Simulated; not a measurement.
CH6BNSi can be A, `N=CB[SiH3]`, or B, `[SiH3]C1BN1`.

Program: an electronic-structure code. Geometries: PBE0-D4/def2-TZVP. ΔE: electronic, gas phase. CBS: MP2 limit from def2 TZ/QZ plus the TZ coupled-cluster correction, frozen cores. DFT in def2-TZVPP. B3LYP here is the variant with VWN-RPA as its local correlation; programs differ in this. One conformer a species, not always the lowest.

Which isomer does CCSD(T)/CBS put lower? Give the gap. (Estimate.)

The calculation gave: B, by 78.3 kJ/mol.

Give E(B) − E(A) in kJ/mol with B3LYP-D4, PBE0-D4, CCSD(T)/def2-SVP, B3LYP, ωB97M-V, LDA (SPW92), MP2/def2-TZVPP. (An estimate is asked.)

Computed: B3LYP-D4 -73.1, PBE0-D4 -89.0, CCSD(T)/def2-SVP -76.5, B3LYP -71.2, ωB97M-V -90.1, LDA (SPW92) -115.5, MP2/def2-TZVPP -92.9. None reverses the order clearly.

Does the order hold for the free energy at 298.15 K (harmonic terms from PBE0-D4)? (An estimate is asked.)

The calculation gave: Yes: G(B) − G(A) = -69.2 kJ/mol, for one conformer each. Modes under 60 cm⁻¹, often nearly free rotors, make the harmonic entropy too high.

Largest T1 diagnostic: 0.014.

Leaving LDA and LC-ωPBE aside and taking each functional with its dispersion term where it has one, the values, not all of them listed here, spread over 27.5 kJ/mol, from PBE-QIDH to BLYP-D4. LDA lies −33.2 kJ/mol from PBE without D4. From r2SCAN to r2SCAN0 (25 % exact exchange), in def2-TZVPP and without D4, E(B) − E(A) moves by −6.3 kJ/mol.

Wall times of runs on species here (10 atoms): BLYP-D4/def2-TZVPP single point (2 runs), 2.4 to 4.6 s each; CCSD(T)/def2-SVP single point (2 runs), 3.2 to 8 s each; wB97M-V/def2-TZVPP single point (2 runs), 14 to 24 s each; PBE0-D4/def2-TZVP vibrational analysis (2 runs), 2.4 to 4 min each. They ran on 2 threads of Arm Neoverse N1 or Arm Neoverse V2. The hosts were shared, so the times are rough. The program was a development build.
